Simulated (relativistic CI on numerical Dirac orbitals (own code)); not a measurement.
Sensitivity of the levels of Og XXVIII to α and to the nuclear radius

These numbers are calculated, not measured: Dirac-Coulomb-Breit CI, separate exchange-only KLI orbitals for each configuration, derivatives by finite differences, unscaled Slater integrals, QED left out (own radial code, finite nucleus).

Configurations in the expansion (outside the closed core [Xe] 4f14 5d10 6p6): 5f⁵6s², 5f⁴6s²7s, 5f³6s²7s², 5f⁴6s7s², 5f⁵7s². Levels of other configurations are missing.

With x = (α/α₀)² − 1 an excitation energy changes as ω = ω₀ + qx; K = 2q/ω₀ is the relative enhancement. Terms are leading LS components, so labels can repeat. The field-shift factor is F = δν/δ⟨r²⟩ for the transition from the lowest level.

Lowest level 5f⁵6s² ⁴G°5/2.

| Level | ω₀ (cm⁻¹) | q (cm⁻¹) | F (GHz/fm²) |
| --- | --- | --- | --- |
| 5f⁵6s² ⁶H°7/2 | 74696.8 | 81220 | 73.1 |
| 5f⁵6s² ⁶H°5/2 | 80682.9 | 79590 | 73.6 |
| 5f⁵6s² ⁴F°3/2 | 84387.2 | 79440 | 74.5 |
| 5f⁵6s² ⁶F°1/2 | 92756.7 | 82190 | 78.5 |
| 5f⁵6s² ²L°15/2 | 99285.0 | 76600 | 76.7 |
| 5f⁵6s² ⁶H°9/2 | 100460.3 | 85050 | 82.4 |
| 5f⁵6s² ⁴I°11/2 | 107223.0 | 81620 | 82 |
| 5f⁵6s² ²K°13/2 | 110795.1 | 81460 | 82.9 |
| 5f⁵6s² ⁶F°7/2 | 115292.8 | 90840 | 90.1 |
| 5f⁵6s² ²G°9/2 | 127167.6 | 88950 | 92 |
| 5f⁵6s² ⁴P°5/2 | 135175.3 | 84780 | 91.2 |
| 5f⁵6s² ⁴G°11/2 | 141143.4 | 88710 | 95.5 |
| 5f⁵6s² ⁴P°3/2 | 145883.0 | 79910 | 90.9 |
| 5f⁵6s² ⁶H°9/2 | 166674.3 | 152500 | 144 |
| 5f⁵6s² ⁶F°5/2 | 169935.7 | 158600 | 149 |
| 5f⁵6s² ⁴F°3/2 | 175611.9 | 159400 | 151 |
| 5f⁵6s² ⁴M°15/2 | 176309.5 | 159000 | 151 |
| 5f⁵6s² ⁶H°11/2 | 176805.9 | 160800 | 152 |
| 5f⁵6s² ²G°7/2 | 177812.9 | 147200 | 144 |
| 5f⁵6s² ²P°1/2 | 178213.8 | 154100 | 148 |
| 5f⁵6s² ⁴L°13/2 | 180851.1 | 161700 | 154 |
| 5f⁵6s² ⁴M°17/2 | 185076.1 | 156400 | 152 |
| 5f⁵6s² ⁴D°7/2 | 187686.5 | 107900 | 120 |

At this charge energies of transitions that change n are usually good to better than 1 %, and those within a shell (Δn = 0) to a few per cent. Terms inside the open d or f shell come out 10 to 20 % too wide with unscaled integrals.

**Question.** Which transition from the lowest level has the largest |K|?

**Answer.** 5f⁵6s² ⁶H°7/2 at 74696.8 cm⁻¹, K = 2.17.
